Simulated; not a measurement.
All-electron atom: the lutetium ion Lu2+ in [Kr] 4d10 4f14 5s1.5 5p6 6s1.5 (fractional occupations, a model configuration). All-electron calculation, Dirac Kohn-Sham, PBE, spin-unpolarised, spherical densities, point nucleus. Program: a radial shooting solver on a logarithmic mesh with Libxc functionals.

Normalised radial functions P(r) = r R(r) (large component), r in bohr:

| r | 5s1/2 | 4f5/2 |
|---|---|---|
| 0.002757 | 0.1150 | 0.0000 |
| 0.003706 | 0.1365 | 0.0000 |
| 0.005023 | 0.1573 | 0.0000 |
| 0.006807 | 0.1724 | 0.0000 |
| 0.009152 | 0.1746 | 0.0001 |
| 0.0124 | 0.1542 | 0.0002 |
| 0.01681 | 0.1001 | 0.0004 |
| 0.0226 | 0.0089 | 0.0013 |
| 0.03063 | -0.1156 | 0.0036 |
| 0.04151 | -0.2339 | 0.0100 |
| 0.05581 | -0.2745 | 0.0256 |
| 0.07564 | -0.1633 | 0.0632 |
| 0.1025 | 0.1047 | 0.1435 |
| 0.1378 | 0.3592 | 0.2894 |
| 0.1868 | 0.3325 | 0.5260 |
| 0.2531 | -0.0929 | 0.8249 |
| 0.3403 | -0.5351 | 1.0874 |
| 0.4613 | -0.4407 | 1.2038 |
| 0.6251 | 0.2625 | 1.1066 |
| 0.8472 | 0.9479 | 0.8592 |
| 1.139 | 1.0728 | 0.5788 |
| 1.544 | 0.7111 | 0.3286 |
| 2.092 | 0.2878 | 0.1538 |
| 2.813 | 0.0706 | 0.0584 |
| 3.812 | 0.0085 | 0.0155 |
| 5.167 | 0.0004 | 0.0025 |
| 6.946 | 0.0000 | 0.0002 |
| 9.414 | 0.0000 | 0.0000 |

5s1/2: eigenvalue -81.520 eV, 4 radial nodes at r = 0.0231, 0.0922, 0.240, 0.567 bohr, <r> = 1.16 bohr, 90 % of the charge inside 1.67 bohr. 4f5/2: eigenvalue -31.314 eV, 0 radial nodes, <r> = 0.705 bohr, 90 % of the charge inside 1.21 bohr.

Time and hardware: the calculation behind this took 0.28 s on one thread (processor not recorded).
